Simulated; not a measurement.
# CH4FOSi: structure from calculated spectroscopic constants

These gas-phase data were calculated for one isomer of CH4FOSi at B3LYP-D3(BJ)/6-311G** (harmonic, unscaled wavenumbers; equilibrium rotational constants with average atomic masses):

```
rotational constants            : 6.739, 6.206, 3.629 GHz
all wavenumbers above 1500 cm⁻¹ : 3890, 3127, 3109, 3029
```

Candidates:

(1) `C[Si](O)F`, a doublet
(2) `[CH2][Si@H](O)F`, a doublet

Question: Assign the data to one candidate and say why.

Answer: Candidate (1). No mode falls between 2000 and 2380 cm⁻¹, where the Si–H stretch of (2) would stand.

The same quantities for all candidates:

|  | rotational constants (GHz) | wavenumbers above 1500 cm⁻¹ | E above the lowest, B3LYP-D3(BJ)/6-311G** (kcal/mol) |
| --- | --- | --- | --- |
| (1) | 6.739, 6.206, 3.629 | 3890, 3127, 3109, 3029 | 0.0 |
| (2) | 6.624, 6.38, 3.758 | 3890, 3215, 3122, 2293 | 8.6 |

Each candidate is one conformer. Open shells are spin-unrestricted. Programs: an electronic-structure code.

Time and hardware: 4 timed runs behind this (inputs of 8 atoms) needed 2.5 to 4.3 min of wall time each, on 2 threads of AMD EPYC (Zen 3). The hosts were shared, and the program was a development build.
